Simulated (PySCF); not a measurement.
This PySCF input asks for the NMR shieldings of `[SiH3][SiH2]C[Si@@H]([SiH3])CBr`, C2H13BrSi4; the geometry comes from GFN2-xTB.

```python
import basis_set_exchange as bse
import numpy as np
from pyscf import gto, dft
from pyscf.prop import nmr

atoms = """
Si    3.126035   -0.191157    0.509157
Si    1.564165   -1.479149   -0.604067
C     0.168346   -0.432456   -1.396216
Si   -0.791091    0.793564   -0.299612
Si   -2.812692    1.462390   -1.224544
C    -1.115010   -0.063825    1.388767
Br   -2.240293   -1.638188    1.134634
H     3.996488    0.566781   -0.394407
H     4.006992   -1.016527    1.339420
H     2.524366    0.795698    1.415360
H     0.917875   -2.470252    0.268265
H     2.153050   -2.261145   -1.704366
H    -0.542573   -1.125866   -1.850287
H     0.591487    0.136977   -2.225198
H     0.132693    1.884628    0.081585
H    -2.605831    2.622194   -2.096271
H    -3.791290    1.855718   -0.205970
H    -3.428535    0.409870   -2.035879
H    -1.652390    0.577152    2.083117
H    -0.206939   -0.415729    1.871465
"""
names = dict.fromkeys(["Si", "C", "Br", "H"], "pcSseg-1")
basis = {el: gto.basis.parse(bse.get_basis(n, elements=[el], fmt="nwchem")) for el, n in names.items()}
mol = gto.M(atom=atoms, basis=basis, charge=0, verbose=0)
mf = dft.RKS(mol, xc="PBE0")
mf.grids.level = 2
mf.grids.alignment = dft.numint.BLKSIZE   # the property module wants whole blocks of grid points
mf.conv_tol = 1e-9
mf.kernel()

calc = nmr.RKS(mf)   # GIAO
C = mf.mo_coeff
Co = C[:, mf.mo_occ > 0]
resp = mf.gen_response(singlet=True, hermi=2)
def vind(x):   # induced exchange potential for any number of trial vectors
    d = np.einsum("pi,xij,qj->xpq", C, 2 * x.reshape(-1, C.shape[1], Co.shape[1]), Co, optimize=True)
    return np.einsum("xpq,pi,qj->xij", resp(d - d.transpose(0, 2, 1)), C, Co, optimize=True).ravel()
mo1, _ = nmr.rhf.solve_mo1(calc, with_cphf=vind)
sigma = calc.kernel(mo1)
for i, s in enumerate(sigma):   # ppm
    w = np.linalg.eigvalsh((s + s.T) / 2)
    print("%2d %-2s iso %8.1f  s11 %8.1f  s22 %8.1f  s33 %8.1f" % (i, mol.atom_pure_symbol(i), w.mean(), *w))
```

Q: What are the results?

A: 
```
 0 Si iso    471.1  s11    463.5  s22    468.9  s33    481.0
 1 Si iso    429.5  s11    399.6  s22    415.4  s33    473.7
 2 C  iso    198.4  s11    193.1  s22    197.4  s33    204.7
 3 Si iso    386.2  s11    345.5  s22    405.2  s33    407.8
 4 Si iso    463.6  s11    445.0  s22    467.1  s33    478.7
 5 C  iso    160.5  s11    141.4  s22    149.9  s33    190.1
 6 Br iso   2474.1  s11   2141.1  s22   2245.0  s33   3036.3
 7 H  iso     28.3  s11     24.8  s22     25.8  s33     34.3
 8 H  iso     28.3  s11     24.7  s22     25.5  s33     34.7
 9 H  iso     28.2  s11     24.0  s22     28.5  s33     32.2
10 H  iso     27.3  s11     22.4  s22     28.5  s33     31.1
11 H  iso     27.5  s11     23.2  s22     25.3  s33     33.9
12 H  iso     31.1  s11     26.4  s22     29.2  s33     37.8
13 H  iso     32.0  s11     25.8  s22     29.8  s33     40.2
14 H  iso     27.0  s11     23.4  s22     25.6  s33     32.1
15 H  iso     28.3  s11     24.6  s22     25.8  s33     34.6
16 H  iso     28.2  s11     24.1  s22     26.6  s33     33.9
17 H  iso     28.1  s11     24.5  s22     27.0  s33     32.8
18 H  iso     28.9  s11     22.3  s22     27.4  s33     37.0
19 H  iso     28.8  s11     23.7  s22     26.2  s33     36.5
```

These numbers come from an equivalent density-fitted implementation of the same equations, which agrees with the script to about 0.01 ppm for H and up to a few tenths of a ppm for heavy atoms, so last digits may differ.

Relativistic effects, spin–orbit coupling among them, are left out; they matter for Br and for the light atoms bonded to it.

Size and cost of the density-fitted run: 236 basis functions, 92 s wall time on 1 thread of an Arm Neoverse N1, shared host; peak memory 1.1 GiB.
